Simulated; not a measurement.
Reactions of C$_{2}$H$_{9}$NSi (`CC[SiH2]N`).

Computed with an electronic-structure code on PBE0-D4/def2-TZVP structures; ΔE is electronic, products minus reactants. CCSD(T)/CBS adds triple-zeta CCSD(T) − MP2 to the extrapolated MP2 energy (def2 sets, frozen cores). This one scheme is used for every species. DFT in def2-TZVPP. B3LYP here is the variant with VWN-RPA as its local correlation; programs differ in this. Each species was taken in one conformer, which may not be the lowest. Close contacts that the SMILES don't draw, and that count in the energies: S···Al 2.53 Å in `F[SiH]([AlH2])S`.

```
                                                             reaction  B3LYP-D4 (kcal/mol)  r2SCAN-D4 (kcal/mol)
                                `CC[SiH2]N` + H₂S → `CC[SiH2]S` + NH₃                 -3.2                  -4.3
   `CC[SiH2]N` + `[OH][Al]([F])[F]` → `CC[O][Al]([F])[F]` + `N[SiH3]`                 17.6                  19.1
                             `CC[SiH2]N` + CH₃SH → `CC[SiH2]SC` + NH₃                 -3.8                  -4.5
`CC[SiH2]N` + `N[SiH]([SiH3])CCl` → `N[SiH2]CCl` + `CC[SiH](N)[SiH3]`                 -0.4                  -0.4
    `CC[SiH2]N` + `F[SiH]([AlH2])S` → `N[SiH2]S` + `CC[SiH](F)[AlH2]`                  1.3                   3.7
```

Problem. Give the CCSD(T)/CBS values in the same order. (Estimate.)

Solution. The calculation gave: -3.8, 20.0, -4.2, -0.3, 1.3 kcal/mol.

Largest T1 diagnostic: 0.013, for `[OH][Al]([F])[F]`.

Wall times of runs on species here (3 to 16 atoms): PBE0-D4/def2-TZVPP single point (15 runs), 0.25 to 8 s each on 2 to 4 threads, plus one NVIDIA H100 GPU for 2 of the runs; PBE0-D4/def2-TZVP vibrational analysis (12 runs), 2.9 s to 2.6 min each on 2 to 4 threads, plus one NVIDIA H100 GPU for one of the runs. They ran on various AMD EPYC, Arm Neoverse and Intel Xeon processors (where recorded). Some hosts and some GPUs were shared, and the program was a development build.
